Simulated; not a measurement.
One change: `C[SiH](O)[GeH2][OH]` becomes `C[SiH](O)[SiH2]O`.

PBE0-D4/def2-TZVP geometries, multiplicity 1. Each molecule was computed in one conformer, which needn't be the lowest.

Scalar relativity is left out up to krypton.

```csv
property,`C[SiH](O)[GeH2][OH]`
HOMO energy (ωB97M-V/def2-TZVPP) / eV,-9.47
LUMO energy (PBE0/def2-TZVPP) / eV,-0.46
LUMO energy (PBE/def2-TZVPP) / eV,-1.30
HOMO–LUMO gap (PBE0/def2-TZVPP) / eV,6.91
HOMO–LUMO gap (PBE/def2-TZVPP) / eV,4.77
HOMO energy (PBE/def2-TZVPP) / eV,-6.08
```

Task: Give the same properties after the change, and the shifts. (Best estimate.)

Result: The calculation gave: 
```json
{"property": "HOMO energy (ωB97M-V/def2-TZVPP) / eV", "`C[SiH](O)[SiH2]O`": "-9.65", "shift": "-0.18"}
{"property": "LUMO energy (PBE0/def2-TZVPP) / eV", "`C[SiH](O)[SiH2]O`": "-0.60", "shift": "-0.14"}
{"property": "LUMO energy (PBE/def2-TZVPP) / eV", "`C[SiH](O)[SiH2]O`": "-1.45", "shift": "-0.15"}
{"property": "HOMO–LUMO gap (PBE0/def2-TZVPP) / eV", "`C[SiH](O)[SiH2]O`": "6.97", "shift": "0.06"}
{"property": "HOMO–LUMO gap (PBE/def2-TZVPP) / eV", "`C[SiH](O)[SiH2]O`": "4.89", "shift": "0.12"}
{"property": "HOMO energy (PBE/def2-TZVPP) / eV", "`C[SiH](O)[SiH2]O`": "-6.34", "shift": "-0.26"}
```

With PBE0 the HOMO falls by 0.20 eV and the LUMO falls by 0.14 eV, so the gap widens by about 0.06 eV. PBE moves the HOMO by -0.26 eV and ωB97M-V by -0.18 eV.

Positive LUMOs are unbound, so they and the gaps depend on the basis.

Wall times of runs on species here (13 atoms): PBE0-D4/def2-TZVPP single point (2 runs), 3.9 to 9 s each on 2 to 4 threads, plus one NVIDIA H100 GPU for one of the runs; PBE0-D4/def2-TZVP relaxation (2 runs), 39 to 71 s each on 2 to 4 threads, plus one NVIDIA H100 GPU for one of the runs. They ran on AMD EPYC 7R13 or Arm Neoverse V2. The hosts and some GPUs were shared, so the times are rough. The program was a development build.
